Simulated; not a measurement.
`CO[SiH](C)S` + NH₃ → `CO[SiH](C)N` + H₂S  (ligand exchange at the Si–S bond)

Computed with an electronic-structure code on PBE0-D4/def2-TZVP structures; ΔE is electronic, products minus reactants. CCSD(T)/CBS is the MP2 limit (def2-TZVPP, def2-QZVPP) plus CCSD(T) − MP2 in def2-TZVPP, frozen cores. This one scheme is used for every species. Functionals use def2-TZVPP. B3LYP here is the variant with VWN-RPA as its local correlation; programs differ in this. Each species was taken in one conformer, which may not be the lowest.

```tsv
level	ΔE (kJ/mol)	difference from CCSD(T)/CBS
PBE-D4	17.5	7.8
r2SCAN-D4	12.1	2.4
PBE0-D4	14.8	5.1
B3LYP-D4	8.2	-1.5
ωB97X-V	7.8	-1.9
ωB97M-V	7.4	-2.3
B2PLYP	6.1	-3.6
PBE	15.5	5.8
r2SCAN	11.7	2.0
PBE0	13.0	3.3
B3LYP	4.7	-5.0
HF/def2-TZVPP	-2.5	-12.2
MP2/def2-TZVPP	10.1	0.4
SCS-MP2/def2-TZVPP	6.3	-3.4
CCSD/def2-TZVPP	3.9	-5.8
CCSD(T)/def2-TZVPP	6.5	-3.2
HF/def2-QZVPP	-3.3	-13.0
MP2/def2-QZVPP	11.6	1.9
SCS-MP2/def2-QZVPP	7.8	-1.9
HF/CBS(def2)	-3.4	-13.1
MP2/CBS(def2)	13.3	3.6
CCSD/CBS(def2)	7.0	-2.7
CCSD(T)/CBS	9.7	0
```

Largest T1 diagnostic among the species: 0.011.

In def2-TZVPP, CCSD(T) changes the Hartree–Fock value by +9.0 kJ/mol (the triples alone add +2.6 kJ/mol) and MP2 changes it by +12.6 kJ/mol. The D4 term adds +3.5 kJ/mol with B3LYP and +1.9 kJ/mol with PBE0; it sums over pairs of atoms, weighted by their polarisabilities, and B3LYP, whose exchange is more repulsive, gets the larger term.

CCSD(T)/CBS has its own doubt, a few kJ/mol and more with outer-core shells, so smaller differences from it don't rank the levels.

Wall times of runs on species here (3 to 14 atoms): B97M-V/def2-TZVPP single point (3 runs), 0.55 to 9 s each on 2 to 4 threads; MP2/def2-QZVPP single point (2 runs), 16 to 29 s each on 2 to 4 threads, plus one NVIDIA H100 GPU for one of the runs. They ran on AMD EPYC 7B13 or AMD EPYC 7R13 (where recorded). Some hosts and some GPUs were shared with other jobs. The program was a development build.
